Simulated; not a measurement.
Question: The mean radii <r> (bohr) of the occupied orbitals of an atom or ion are listed with their occupations. Calculated with a radial shooting solver on a logarithmic mesh with Libxc functionals: scalar-relativistic Kohn-Sham, PBE, spin-polarised, spherical densities, finite nucleus; Fermi nuclear charge, rms radius of each element as measured or else 0.836 A^(1/3) + 0.57 fm.

orbital  occ.      <r>
1s down     1  0.01344
1s up       1  0.01344
2s up       1  0.05638
2s down     1  0.05638
2p up       3  0.05266
2p down     3  0.05266
3s up       1   0.1452
3s down     1   0.1452
3p up       3   0.1496
3p down     3   0.1495
3d up       5   0.1360
3d down     5   0.1359
4s up       1   0.3096
4s down     1   0.3097
4p up       3   0.3313
4p down     3   0.3314
4d up       5   0.3388
4d down     5   0.3390
4f up       7   0.3243
4f down     5   0.3246

Name the element and its charge. Open shells, if any, are filled with parallel spins first.

Answer: Z = 93, neptunium, charge +35: Np35+ in [Kr] 4d10 4f12. The 1s radius gives Z: for a bare nucleus <r> = (2 gamma + 1)/(2Z) with gamma = sqrt(1 - (Z/c)^2), 0.01327 bohr for Z = 93, and screening makes it slightly larger (0.01344 here). The occupations add up to 58, and the charge is Z minus that.

The calculation behind this took 0.19 s on one thread (processor not recorded).
